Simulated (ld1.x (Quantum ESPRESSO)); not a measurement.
How hard is this cobalt (Co) ultrasoft potential?

cobalt, ultrasoft, made with ld1.x (Quantum ESPRESSO) 7.5 (LDA (PZ), scalar-relativistic). Core [Ne], reference 3s2 3p6 3d7 4s1 4p1. Waves: 3s (bound): rcut 1.32, rcutus 1.52 bohr; 4s (bound): rcut 1.32, rcutus 1.52 bohr; 3p (bound): rcut 1.10, rcutus 1.16 bohr; 4p (bound): rcut 1.10, rcutus 1.16 bohr; 3d (bound): rcut 0.90, rcutus 1.16 bohr; 3d channel at 0.2 Ry: rcut 0.90, rcutus 1.16 bohr. Local part: all-electron potential smoothed inside 1.26 bohr (lloc = -2). Core correction: a·sin(br)/r model core inside 0.65 bohr. Augmentation charge: PSQ, radius 0.96 bohr.

The pseudo-atom Hamiltonian at the reference potential is diagonalised in spherical Bessel functions j_l(qr) that vanish at 20 bohr, with q² up to the cutoff. All-electron valence levels (Ry): 3s -7.6226, 4s -0.5026, 3p -4.9506, 4p -0.1661, 3d -0.7532.

Question: How do the lowest levels (Ry) of each channel move with the cutoff, and are there ghosts?

Answer:

```
cutoff (Ry)     s #1     s #2     p #1     p #2     d #1    d #2    f #1    f #2  Σ f·Δε (mRy)
          8  -7.2771  -0.3441  -2.1656  -0.0646   0.0326  0.1084  0.0961  0.2149       23162.4
         15  -7.5757  -0.3983  -3.8192  -0.1114   0.0308  0.1034  0.0961  0.2149       12529.5
         30  -7.6220  -0.4742  -4.7949  -0.1473   0.0063  0.0679  0.0961  0.2149        6300.2
         45  -7.6225  -0.5018  -4.9344  -0.1584  -0.4691  0.0395  0.0961  0.2149        2095.0
         60  -7.6226  -0.5022  -4.9490  -0.1631  -0.7266  0.0381  0.0961  0.2149         199.8
         90  -7.6226  -0.5026  -4.9501  -0.1661  -0.7521  0.0380  0.0961  0.2149          11.5
        140  -7.6226  -0.5026  -4.9505  -0.1661  -0.7531  0.0380  0.0961  0.2149           1.3
        200  -7.6226  -0.5026  -4.9506  -0.1661  -0.7532  0.0380  0.0961  0.2149           0.3
        400  -7.6226  -0.5026  -4.9506  -0.1661  -0.7532  0.0380  0.0961  0.2149           0.0
```

Result: no extra level below or beside the all-electron valence levels (s, p, d, f tested); 10 mRy is reached at 100 Ry and 1 mRy at 160 Ry.

Run time: the run behind this took 2.7 s on one thread (processor not recorded).
